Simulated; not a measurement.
Reactions of `NC([SiH3])[AsH2]`.

Gas-phase electronic energies from the program, PBE0-D4/def2-TZVP geometries. CCSD(T)/CBS adds triple-zeta CCSD(T) − MP2 to the extrapolated MP2 energy (def2 sets, frozen cores). This one scheme is used for every species. For As outer-core shells are correlated without core-valence functions, which leaves a few kJ/mol of doubt a bond. Scalar relativity is left out up to krypton. Each species was taken in one conformer, which may not be the lowest.

(1) Order these by ΔE at CCSD(T)/CBS, lowest first. (An estimate is asked.)
A. `NC([SiH3])[AsH2]` + `O[SiH3]` → `[SiH3]O[AsH2]` + `NC[SiH3]`
B. `NC([SiH3])[AsH2]` → `C[AsH]N[SiH3]`
C. `NC([SiH3])[AsH2]` + `[AlH2][SiH3]` → `[SiH3][AsH2]` + `N[CH]([AlH2])[SiH3]`
D. `NC([SiH3])[AsH2]` + CH₃SH → `CS[AsH2]` + `NC[SiH3]`

Largest T1 diagnostic: 0.012, for `[AlH2][SiH3]`.

Results:

(1) B (-27.9 kcal/mol), C (-11.6 kcal/mol), D (-9.6 kcal/mol), A (+1.4 kcal/mol).

Wall-clock times of runs on species here: PBE0-D4/def2-TZVP vibrational analysis (8 runs), 7.5 s to 3.5 min each. They ran on 2 to 4 threads of various AMD EPYC, Arm Neoverse and Intel Xeon processors (where recorded). Some shared hosts; development build.
